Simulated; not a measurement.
Cl4V, doublet, at a GFN2-xTB geometry (such geometries of metal compounds can be far from the true shape).

Here is a job for the program.
Input:
```yaml
crystal:
  periodic: [false, false, false]
  atoms:
    - {symbol: V, position_ang: [0.00000000, 0.00000000, 0.00000000]}
    - {symbol: Cl, position_ang: [1.68640898, -0.39049992, -1.07430154]}
    - {symbol: Cl, position_ang: [0.63181644, 0.30687967, 1.91238648]}
    - {symbol: Cl, position_ang: [-0.90946576, 1.55036739, -0.95907361]}
    - {symbol: Cl, position_ang: [-1.40875965, -1.46674714, 0.12098867]}
basis:
  gaussian:
    orbitals: STO-3G
hamiltonian:
  xc: pbe
magnetization: {spin_polarized: true, initial_magnetization: 1}
```

Question: What does this run give for the total energy, <S^2>?

Answer: 
| Property | Value |
|---|---|
| total energy | -2754.1778 Eh |
| <S^2> | 0.755 |

Question: Roughly what does it cost on one core?

Answer: about 14 core-seconds (a rough figure).
